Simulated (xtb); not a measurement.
xtb input (GFN1-xTB):

```bash
xtb mol.xyz --gfn 1 --sp --chrg -1 --uhf 0
```
mol.xyz:
```
3

As    -0.01946706    -0.02930590     0.05119338
H     -0.57983965     1.11526124    -0.82569952
H      1.22225249    -0.14816670    -0.86368213
```

Output:

```
-----------------------------------------------------------
     |                   =====================                   |
     |                           x T B                           |
     |                   =====================                   |
     |                         S. Grimme                         |
     |          Mulliken Center for Theoretical Chemistry        |
     |                    University of Bonn                     |
      -----------------------------------------------------------

   xtb is free software: you can redistribute it and/or modify it under
   the terms of the GNU Lesser General Public License as published by
   the Free Software Foundation, either version 3 of the License, or
   (at your option) any later version.

   xtb is distributed in the hope that it will be useful,
   but WITHOUT ANY WARRANTY; without even the implied warranty of
   MERCHANTABILITY or FITNESS FOR A PARTICULAR PURPOSE.  See the
   GNU Lesser General Public License for more details.

   Cite this work as:
   * C. Bannwarth, E. Caldeweyher, S. Ehlert, A. Hansen, P. Pracht,
     J. Seibert, S. Spicher, S. Grimme, WIREs Comput. Mol. Sci., 2020, 11,
     e01493. DOI: 10.1002/wcms.1493

   for GFN2-xTB:
   * C. Bannwarth, S. Ehlert and S. Grimme., J. Chem. Theory Comput., 2019,
     15, 1652-1671. DOI: 10.1021/acs.jctc.8b01176
   for GFN1-xTB:
   * S. Grimme, C. Bannwarth, P. Shushkov, J. Chem. Theory Comput., 2017,
     13, 1989-2009. DOI: 10.1021/acs.jctc.7b00118
   for GFN0-xTB:
   * P. Pracht, E. Caldeweyher, S. Ehlert, S. Grimme, ChemRxiv, 2019, preprint.
     DOI: 10.26434/chemrxiv.8326202.v1
   for GFN-FF:
   * S. Spicher and S. Grimme, Angew. Chem. Int. Ed., 2020, 59, 15665-15673.
     DOI: 10.1002/anie.202004239

   for ALPB and GBSA implicit solvation:
   * S. Ehlert, M. Stahn, S. Spicher, S. Grimme, J. Chem. Theory Comput.,
     2021, 17, 4250-4261. DOI: 10.1021/acs.jctc.1c00471

   for ddCOSMO and CPCM-X implicit solvation:
   * M. Stahn, S. Ehlert, S. Grimme, J. Phys. Chem. A,
     2023, XX, XXXX-XXXX. DOI: 10.1021/acs.jpca.3c04382

   for DFT-D4:
   * E. Caldeweyher, C. Bannwarth and S. Grimme, J. Chem. Phys., 2017,
     147, 034112. DOI: 10.1063/1.4993215
   * E. Caldeweyher, S. Ehlert, A. Hansen, H. Neugebauer, S. Spicher,
     C. Bannwarth and S. Grimme, J. Chem. Phys., 2019, 150, 154122.
     DOI: 10.1063/1.5090222
   * E. Caldeweyher, J.-M. Mewes, S. Ehlert and S. Grimme, Phys. Chem. Chem. Phys.
     2020, 22, 8499-8512. DOI: 10.1039/D0CP00502A

   for sTDA-xTB:
   * S. Grimme and C. Bannwarth, J. Chem. Phys., 2016, 145, 054103.
     DOI: 10.1063/1.4959605

   in the mass-spec context:
   * V. Asgeirsson, C. Bauer and S. Grimme, Chem. Sci., 2017, 8, 4879.
     DOI: 10.1039/c7sc00601b
   * J. Koopman and S. Grimme, ACS Omega 2019, 4, 12, 15120-15133.
     DOI: 10.1021/acsomega.9b02011

   for metadynamics refer to:
   * S. Grimme, J. Chem. Theory Comput., 2019, 155, 2847-2862
     DOI: 10.1021/acs.jctc.9b00143

   for SPH calculations refer to:
   * S. Spicher and S. Grimme, J. Chem. Theory Comput., 2021, 17, 1701-1714
     DOI: 10.1021/acs.jctc.0c01306

   for ONIOM refer to:
   * C. Plett, A. Katbashev, S. Ehlert, S. Grimme, M. Bursch,
     Phys. Chem. Chem. Phys., 2023, 25, 17860-17868. DOI: 10.1039/D3CP02178E

   for DIPRO refer to:
   * J. Kohn, N. Gildemeister, S. Grimme, D. Fazzi, A. Hansen,
     J. Chem. Phys., 2023, just accepted.

   for PTB refer to:
   * S. Grimme, M. Mueller, A. Hansen, J. Chem. Phys., 2023, 158, 124111.
     DOI: 10.1063/5.0137838

   with help from (in alphabetical order)
   P. Atkinson, C. Bannwarth, F. Bohle, G. Brandenburg, E. Caldeweyher
   M. Checinski, S. Dohm, S. Ehlert, S. Ehrlich, I. Gerasimov, C. Hölzer
   A. Katbashev, J. Kohn, J. Koopman, C. Lavigne, S. Lehtola, F. März, M. Müller,
   F. Musil, H. Neugebauer, J. Pisarek, C. Plett, P. Pracht, F. Pultar,
   J. Seibert, P. Shushkov, S. Spicher, M. Stahn, M. Steiner, T. Strunk,
   J. Stückrath, T. Rose, and J. Unsleber

   ID    Z sym.   atoms
    1   33 As     1
    2    1 H      2, 3

           -------------------------------------------------
          |                Calculation Setup                |
           -------------------------------------------------

           -------------------------------------------------
          |                 G F N 1 - x T B                 |
           -------------------------------------------------

        Reference                      10.1021/acs.jctc.7b00118
      * Hamiltonian:
        H0-scaling (s, p, d)           1.850000    2.250000    2.000000
        zeta-weighting                 0.000000
      * Dispersion:
        s8                             2.400000
        a1                             0.630000
        a2                             5.000000
        s9                             0.000000
      * Repulsion:
        kExp                           1.500000
        rExp                           1.000000
      * Coulomb:
        alpha                          2.000000
        third order                    atomic
        anisotropic                    false
      * Halogen bond correction:
        rad-scale                      1.300000
        damping                        0.440000

          ...................................................
          :                      SETUP                      :
          :.................................................:
          :  # basis functions                  14          :
          :  # atomic orbitals                  13          :
          :  # shells                            7          :
          :  # electrons                         8          :
          :  # halogen bonds                     0          :
          :  max. iterations                   250          :
          :  Hamiltonian                  GFN1-xTB          :
          :  restarted?                      false          :
          :  GBSA solvation                  false          :
          :  PC potential                    false          :
          :  electronic temp.          300.0000000     K    :
          :  accuracy                    1.0000000          :
          :  -> integral cutoff          0.2500000E+02      :
          :  -> integral neglect         0.1000000E-07      :
          :  -> SCF convergence          0.1000000E-05 Eh   :
          :  -> wf. convergence          0.2000000E-04 e    :
          :  Broyden damping             0.4000000          :
          :  net charge                         -1          :
          :  unpaired electrons                  0          :
          ...................................................

 iter      E             dE          RMSdq      gap      omega  full diag
   1     -3.2614389 -0.326144E+01  0.678E+00    0.12       0.0  T
   2     -3.4929646 -0.231526E+00  0.285E+00    3.41       1.0  T
   3     -3.4985364 -0.557182E-02  0.148E+00    3.32       1.0  T
   4     -3.4985618 -0.253662E-04  0.370E-02    3.32       1.6  T
   5     -3.4985649 -0.311573E-05  0.150E-03    3.32      38.4  T
   6     -3.4985649 -0.369043E-08  0.235E-04    3.32     245.7  T
   7     -3.4985649 -0.222924E-10  0.476E-07    3.32  100000.0  T
   8     -3.4985649  0.133227E-14  0.689E-08    3.32  100000.0  T

   *** convergence criteria satisfied after 8 iterations ***

         #    Occupation            Energy/Eh            Energy/eV
      -------------------------------------------------------------
         1        2.0000           -0.2744739              -7.4688
         2        2.0000           -0.1030879              -2.8052
         3        2.0000           -0.0399092              -1.0860
         4        2.0000            0.1056816               2.8757 (HOMO)
         5                          0.2275362               6.1916 (LUMO)
         6                          0.2571579               6.9976
         7                          0.2619539               7.1281
         8                          0.2906473               7.9089
         9                          0.3532259               9.6118
       ...                                ...                  ...
        13                          1.1500229              31.2937
      -------------------------------------------------------------
                  HL-Gap            0.1218546 Eh            3.3158 eV
             Fermi-level            0.1666089 Eh            4.5337 eV

 SCC (total)                   0 d,  0 h,  0 min,  0.001 sec
 SCC setup                      ...        0 min,  0.000 sec (  4.095%)
 Dispersion                     ...        0 min,  0.000 sec (  2.172%)
 classical contributions        ...        0 min,  0.000 sec (  1.225%)
 integral evaluation            ...        0 min,  0.000 sec ( 21.690%)
 iterations                     ...        0 min,  0.001 sec ( 45.370%)
 molecular gradient             ...        0 min,  0.000 sec ( 19.071%)
 printout                       ...        0 min,  0.000 sec (  5.895%)

         :::::::::::::::::::::::::::::::::::::::::::::::::::::
         ::                     SUMMARY                     ::
         :::::::::::::::::::::::::::::::::::::::::::::::::::::
         :: total energy              -3.491699405364 Eh    ::
         :: gradient norm              0.060353259793 Eh/a0 ::
         :: HOMO-LUMO gap              3.315831168960 eV    ::
         ::.................................................::
         :: SCC energy                -3.498564874978 Eh    ::
         :: -> electrostatic           0.176045896915 Eh    ::
         :: repulsion energy           0.007192634243 Eh    ::
         :: dispersion energy         -0.000327164629 Eh    ::
         :: halogen bond corr.         0.000000000000 Eh    ::
         :: add. restraining           0.000000000000 Eh    ::
         :: total charge              -1.000000000000 e     ::
         :::::::::::::::::::::::::::::::::::::::::::::::::::::

           -------------------------------------------------
          |                Property Printout                |
           -------------------------------------------------

    * Orbital Energies and Occupations

         #    Occupation            Energy/Eh            Energy/eV
      -------------------------------------------------------------
         1        2.0000           -0.2744739              -7.4688
         2        2.0000           -0.1030879              -2.8052
         3        2.0000           -0.0399092              -1.0860
         4        2.0000            0.1056816               2.8757 (HOMO)
         5                          0.2275362               6.1916 (LUMO)
         6                          0.2571579               6.9976
         7                          0.2619539               7.1281
         8                          0.2906473               7.9089
         9                          0.3532259               9.6118
        10                          0.3532259               9.6118
        11                          0.3532259               9.6118
        12                          0.7949474              21.6316
        13                          1.1500229              31.2937
      -------------------------------------------------------------
                  HL-Gap            0.1218546 Eh            3.3158 eV
             Fermi-level            0.1666089 Eh            4.5337 eV

  Mulliken/CM5 charges         n(s)   n(p)   n(d)
     1As   -0.31845 -0.42866   1.798  3.468  0.052
     2H    -0.34078 -0.28567   1.341  0.000  0.000
     3H    -0.34078 -0.28567   1.341  0.000  0.000

Wiberg/Mayer (AO) data.
largest (>0.10) Wiberg bond orders for each atom

 ---------------------------------------------------------------------------
     #   Z sym  total        # sym  WBO       # sym  WBO       # sym  WBO
 ---------------------------------------------------------------------------
Note: The following floating-point exceptions are signalling: IEEE_DENORMAL
normal termination of xtb
     1  33 As   1.813 --     3 H    0.907     2 H    0.907
     2   1 H    0.910 --     1 As   0.907
     3   1 H    0.910 --     1 As   0.907
 ---------------------------------------------------------------------------

Topologies differ in total number of bonds
Writing topology from bond orders to xtbtopo.mol

 dipole moment from electron density (au)
     X       Y       Z
  -0.2502  -0.3767   0.6580  total (Debye):    2.029

           -------------------------------------------------
          | TOTAL ENERGY               -3.491699405364 Eh   |
          | GRADIENT NORM               0.060353259793 Eh/α |
          | HOMO-LUMO GAP               3.315831168960 eV   |
           -------------------------------------------------

------------------------------------------------------------------------
------------------------------------------------------------------------
 total:
 SCF:
```
